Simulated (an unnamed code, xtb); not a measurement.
Two structures of C3H5BrF+

We compare I, a singlet given by its coordinates, with II, `C[C+](F)CBr`, a singlet. Both are isolated ions in the gas phase, relaxed with r2SCAN-D4/def2-SVP; the shapes shown needn't be the lowest conformers.

I (Å):

```tsv
atom	x (Å)	y (Å)	z (Å)
C	-1.0530	0.0881	-1.6797
C	-1.0669	0.9794	-0.5218
C	-0.8430	0.6169	0.8706
Br	0.8699	0.4605	-1.9116
F	-1.4102	2.1951	-0.7530
H	-1.6066	0.4553	-2.5534
H	-1.1879	-0.9782	-1.4618
H	-0.3712	-0.3662	0.9838
H	-1.8539	0.5858	1.3334
H	-0.2913	1.4074	1.4036
```

Close contacts (Å): C1–C2 1.46, C1–Br4 1.97, C2–C3 1.46, C2–Br4 2.44, C2–F5 1.28, C1–H6 1.10, C1–H7 1.10, C3–H8 1.10, C3–H9 1.11, C3–H10 1.10.

II (Å):

```xyz
10

C    -1.0092    1.6568   -1.1461
C    -0.6704    0.8597    0.0008
C    -0.8219   -0.5856    0.1615
Br   -1.5557   -1.5412   -1.3191
F    -0.1749    1.4495    1.0210
H    -0.4873    1.2272   -2.0287
H    -0.7967    2.7237   -1.0093
H    -2.0743    1.4618   -1.3977
H    -1.4346   -0.7541    1.0730
H     0.1757   -0.9944    0.4300
```

Quicker runs give these differences E(II) − E(I): GFN2-xTB +0.080 eV; HF/STO-3G +0.273 eV (at GFN2-xTB geometries); r2SCAN-D4/def2-SVP//GFN2-xTB +0.182 eV.

Question: Estimate E(II) − E(I) at the level CCSD(T)/def2-SVP + ΔMP2/def2-TZVPP.

Answer: Calculated at CCSD(T)/def2-SVP + ΔMP2/def2-TZVPP: E(II) − E(I) = +0.266 eV, so structure I lies lower.

Level by level:

| level | geometry | E(II) − E(I) (eV) | departure from the last row (eV) | job, with rough time for the two |
| --- | --- | --- | --- | --- |
| GFN2-xTB | GFN2-xTB | +0.080 | −0.185 | optimisation |
| HF/STO-3G | GFN2-xTB | +0.273 | +0.008 | single point, 0.42 s |
| r2SCAN-D4/def2-SVP//GFN2-xTB | GFN2-xTB | +0.182 | −0.083 | single point, 2.8 s |
| r2SCAN-D4/def2-SVP | r2SCAN-D4/def2-SVP | +0.164 | −0.102 | optimisation, 22 s |
| HF/def2-SVP | r2SCAN-D4/def2-SVP | +0.080 | −0.185 | part of the CCSD(T) run |
| MP2/def2-SVP | r2SCAN-D4/def2-SVP | +0.186 | −0.080 | part of the CCSD(T) run |
| CCSD(T)/def2-SVP | r2SCAN-D4/def2-SVP | +0.189 | −0.077 | single point |
| CCSD(T)/def2-SVP + ΔMP2/def2-TZVPP | r2SCAN-D4/def2-SVP | +0.266 |  | single point, 32 s |

None of the levels shown reverses the order. The largest departure from CCSD(T)/def2-SVP + ΔMP2/def2-TZVPP is that of HF/def2-SVP, 0.185 eV. The last row adds to CCSD(T) the change of the MP2 difference between the two basis sets, here +0.077 eV.

With harmonic frequencies from r2SCAN-D4/def2-SVP (ideal gas, rigid rotor, one conformer each, 298.15 K, 1 atm): on the last row, ΔE + ΔZPE = +0.211 eV. A mode under 50 cm⁻¹ makes harmonic enthalpies and free energies unreliable, so none is given.

The correlated steps freeze 13 core orbitals; the filled d shell of Br is correlated, in a basis made for valence electrons. Codes used: unnamed code, xtb 6.7.1; the last row on 2 threads of Intel(R) Xeon(R) 6975P-C (Granite Rapids) on a shared host.
